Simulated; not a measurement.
`CO[SiH](N)Cl` + H₂O → `CO[SiH](O)Cl` + NH₃  (formal hydrolysis of the Si–N bond)

Program: an electronic-structure code. Geometries: PBE0-D4/def2-TZVP. ΔE: electronic, gas phase. CBS: MP2 limit from def2 TZ/QZ plus the TZ coupled-cluster correction, frozen cores. This one scheme is used for every species. Functionals use def2-TZVPP. B3LYP here is the variant with VWN-RPA as its local correlation; programs differ in this. One conformer a species, not always the lowest.

| level | ΔE (kJ/mol) | difference from CCSD(T)/CBS |
| --- | --- | --- |
| PBE-D4 | -44.6 | 0.8 |
| r2SCAN-D4 | -49.5 | -4.1 |
| PBE0-D4 | -44.4 | 1.0 |
| B3LYP-D4 | -48.0 | -2.6 |
| ωB97M-V | -47.0 | -1.6 |
| B2PLYP | -50.1 | -4.7 |
| PBE | -46.4 | -1.0 |
| r2SCAN | -50.1 | -4.7 |
| PBE0 | -46.0 | -0.6 |
| B3LYP | -50.9 | -5.5 |
| MP2/def2-TZVPP | -46.5 | -1.1 |
| CCSD/def2-TZVPP | -48.2 | -2.8 |
| CCSD(T)/def2-TZVPP | -47.6 | -2.2 |
| SCS-MP2/def2-QZVPP | -47.4 | -2.0 |
| MP2/CBS(def2) | -44.3 | 1.1 |
| CCSD/CBS(def2) | -46.0 | -0.6 |
| CCSD(T)/CBS | -45.4 | 0 |

Largest T1 diagnostic among the species: 0.011.

In def2-TZVPP, CCSD(T) changes the Hartree–Fock value by +6.8 kJ/mol (the triples alone add +0.6 kJ/mol) and MP2 changes it by +7.9 kJ/mol.

CCSD(T)/CBS has its own doubt, a few kJ/mol and more with outer-core shells, so smaller differences from it don't rank the levels.

Wall-clock times of runs on species here (3 to 11 atoms): B97M-V/def2-TZVPP single point (3 runs), 0.55 to 9 s each on 2 to 4 threads; PBE0-D4/def2-TZVP relaxation (4 runs), 0.8 to 87 s each on 2 to 4 threads, plus one NVIDIA H100 GPU for one of the runs. They ran on AMD EPYC 7R13 or Arm Neoverse V1 (where recorded). Some hosts and some GPUs were shared, so the times are rough. The program was a development build.
